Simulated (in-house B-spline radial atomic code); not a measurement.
The outermost shell (largest non-relativistic mean radius) with and without relativity; Dirac values are averaged over j. Computed with a radial B-spline atomic code at the basis-set limit: non-relativistic Hartree-Fock and Dirac-Hartree-Fock, averages of the configuration (point nuclei without relativity, finite nuclei with it).

For ions that NIST doesn't list, the configuration is carried over from the isoelectronic series.

```json
{"ion": "O4+", "configuration": "[He] 2s2", "outermost shell": "2s", "radius non-relativistic (bohr)": "0.93594", "radius Dirac (bohr)": "0.93503", "radius change (%)": "-0.097072", "level non-relativistic (eV)": "-111.314", "level Dirac (eV)": "-111.41"}
{"ion": "S4+", "configuration": "[Ne] 3s2", "outermost shell": "?", "radius non-relativistic (bohr)": "?", "radius Dirac (bohr)": "?", "radius change (%)": "?", "level non-relativistic (eV)": "?", "level Dirac (eV)": "?"}
{"ion": "Se4+", "configuration": "[Ar] 3d10 4s2", "outermost shell": "4s", "radius non-relativistic (bohr)": "1.6448", "radius Dirac (bohr)": "1.621", "radius change (%)": "-1.448", "level non-relativistic (eV)": "-64.852", "level Dirac (eV)": "-65.824"}
{"ion": "Te4+", "configuration": "[Kr] 4d10 5s2", "outermost shell": "5s", "radius non-relativistic (bohr)": "1.9735", "radius Dirac (bohr)": "1.907", "radius change (%)": "-3.3698", "level non-relativistic (eV)": "-54.490", "level Dirac (eV)": "-56.493"}
{"ion": "Po4+", "configuration": "[Xe] 4f14 5d10 6s2", "outermost shell": "?", "radius non-relativistic (bohr)": "?", "radius Dirac (bohr)": "?", "radius change (%)": "?", "level non-relativistic (eV)": "?", "level Dirac (eV)": "?"}
{"ion": "Lv4+", "configuration": "[Rn] 5f14 6d10 7s2", "outermost shell": "7s", "radius non-relativistic (bohr)": "2.377", "radius Dirac (bohr)": "1.8628", "radius change (%)": "-21.632", "level non-relativistic (eV)": "-45.700", "level Dirac (eV)": "-61.267"}
```

(1) Fill in the row of S4+.

(2) Fill in the row of Po4+.

Results:

(1) outermost shell: 3s; radius non-relativistic (bohr): 1.4871; radius Dirac (bohr): 1.4829; radius change (%): -0.28557; level non-relativistic (eV): -70.804; level Dirac (eV): -70.999.

(2) outermost shell: 6s; radius non-relativistic (bohr): 2.1288; radius Dirac (bohr): 1.9188; radius change (%): -9.8615; level non-relativistic (eV): -50.824; level Dirac (eV): -57.016.

Cost: 12 timed runs behind this took 0.02 to 2.1 s of wall time each (median 0.23 s), on one thread (processor not recorded).
